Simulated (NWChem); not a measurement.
C₂HCl₂ cation

```xyz
5

Cl    -0.2604    -2.0801     0.0000
C      0.2423    -0.6028     0.0000
C      0.6787     0.6211     0.0000
Cl    -0.3247     1.9803     0.0000
H      1.7781     0.7557     0.0000
```
Atoms are numbered in this order, from 1.

Results from NWChem. Geometry optimised at PBE0/def2-SVP; all other runs use it. Pople sets run with spherical d functions. Vzz has the sign of the potential's second derivative.

| quantity | level | value |
|---|---|---|
| Vzz Cl1 (a.u.) | B3LYP/def2-TZVP | (withheld) |
| charge (e), Mulliken Cl4 | B3LYP/def2-SVP | 0.15 |
| solvation free energy (kcal/mol) in ethylene glycol | PBE0/6-31G*, SMD | (withheld) |
| highest occupied level (eV) | BP86/6-31G* | -12.65 |
| highest harmonic frequency (cm⁻¹) | PBE0/def2-SVP | 3092 |

Some entries are withheld; supply them.


- Vzz Cl1 (a.u.), value: 3.462
- solvation free energy (kcal/mol) in ethylene glycol, value: -57.7
